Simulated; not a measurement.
Reactions of C2H2Cl3F3HfO, SMILES `FC(F)(F)C[O][Hf]([Cl])([Cl])[Cl]`.

Calculated with an electronic-structure code (gas phase, PBE0-D4/def2-TZVP geometries, no zero-point term in ΔE). CCSD(T)/CBS is the MP2 limit (def2-TZVPP, def2-QZVPP) plus CCSD(T) − MP2 in def2-TZVPP, frozen cores. This one scheme is used for every species. DFT in def2-TZVPP. Elements past krypton have def2 core potentials. For Br, Ga, Hf, I, Ti outer-core shells are correlated without core-valence functions, which leaves a few kJ/mol of doubt a bond. Scalar relativity is left out up to krypton. One conformer a species, not always the lowest.

```csv
reaction,CCSD(T)/CBS(def2) (eV)
`FC(F)(F)C[O][Hf]([Cl])([Cl])[Cl]` + H₂S → `FC(F)(F)S` + `C[O][Hf]([Cl])([Cl])[Cl]`,?
`FC(F)(F)C[O][Hf]([Cl])([Cl])[Cl]` + `[Cl][Ti]([Cl])([Cl])[Br]` → `[Cl][Hf]([Cl])([Cl])[Br]` + `FC(F)(F)C[O][Ti]([Cl])([Cl])[Cl]`,?
`FC(F)(F)C[O][Hf]([Cl])([Cl])[Cl]` + H₂S → `[SH][Hf]([Cl])([Cl])[Cl]` + `OCC(F)(F)F`,0.57
`FC(F)(F)C[O][Hf]([Cl])([Cl])[Cl]` + `[F][Hf]([F])([F])[I]` → `[Cl][Hf]([Cl])([Cl])[I]` + `FC(F)(F)C[O][Hf]([F])([F])[F]`,0.07
`FC(F)(F)C[O][Hf]([Cl])([Cl])[Cl]` + CH₃NH₂ → `NCC(F)(F)F` + `C[O][Hf]([Cl])([Cl])[Cl]`,-0.11
`FC(F)(F)C[O][Hf]([Cl])([Cl])[Cl]` + `[OH][GaH2]` → `FC(F)(F)C[O][GaH2]` + `[OH][Hf]([Cl])([Cl])[Cl]`,0.01
`FC(F)(F)C[O][Hf]([Cl])([Cl])[Cl]` + `[F][Ti]([F])([F])[SH]` → `[SH][Hf]([Cl])([Cl])[Cl]` + `FC(F)(F)C[O][Ti]([F])([F])[F]`,?
`FC(F)(F)C[O][Hf]([Cl])([Cl])[Cl]` + `OBCl` → `FC(F)(F)COBCl` + `[OH][Hf]([Cl])([Cl])[Cl]`,0.16
`FC(F)(F)C[O][Hf]([Cl])([Cl])[Cl]` + `COB(Cl)Cl` → `C[O][Hf]([Cl])([Cl])[Cl]` + `FC(F)(F)COB(Cl)Cl`,0.03
`FC(F)(F)C[O][Hf]([Cl])([Cl])[Cl]` + `O[SiH3]` → `[SiH3][O][Hf]([Cl])([Cl])[Cl]` + `OCC(F)(F)F`,-0.22
```

**Question.** Fill in the missing values. (Best estimate.)

**Answer.** Computed: `FC(F)(F)C[O][Hf]([Cl])([Cl])[Cl]` + H₂S → `FC(F)(F)S` + `C[O][Hf]([Cl])([Cl])[Cl]`: +0.45 eV; `FC(F)(F)C[O][Hf]([Cl])([Cl])[Cl]` + `[Cl][Ti]([Cl])([Cl])[Br]` → `[Cl][Hf]([Cl])([Cl])[Br]` + `FC(F)(F)C[O][Ti]([Cl])([Cl])[Cl]`: -0.02 eV; `FC(F)(F)C[O][Hf]([Cl])([Cl])[Cl]` + `[F][Ti]([F])([F])[SH]` → `[SH][Hf]([Cl])([Cl])[Cl]` + `FC(F)(F)C[O][Ti]([F])([F])[F]`: +0.09 eV.

Largest T1 diagnostic: 0.025, for `[F][Ti]([F])([F])[SH]`.

Wall-clock times of runs on species here (3 to 12 atoms): PBE0-D4/def2-TZVPP single point (25 runs), 0.25 to 17 s each on 2 to 4 threads, plus one NVIDIA H100 GPU for 7 of the runs; MP2/def2-QZVPP single point (22 runs), 4.3 to 51 s each on 2 to 4 threads, plus one NVIDIA H100 GPU for 8 of the runs; PBE0-D4/def2-TZVP relaxation (25 runs), 0.6 s to 2 min each on 2 to 4 threads, plus one NVIDIA H100 GPU for 8 of the runs; PBE0-D4/def2-TZVP vibrational analysis (23 runs), 2.9 s to 4.6 min each on 2 to 4 threads, plus one NVIDIA H100 GPU for 6 of the runs. They ran on various AMD EPYC, Arm Neoverse and Intel Xeon processors (where recorded). Some hosts and some GPUs were shared, and the program was a development build.
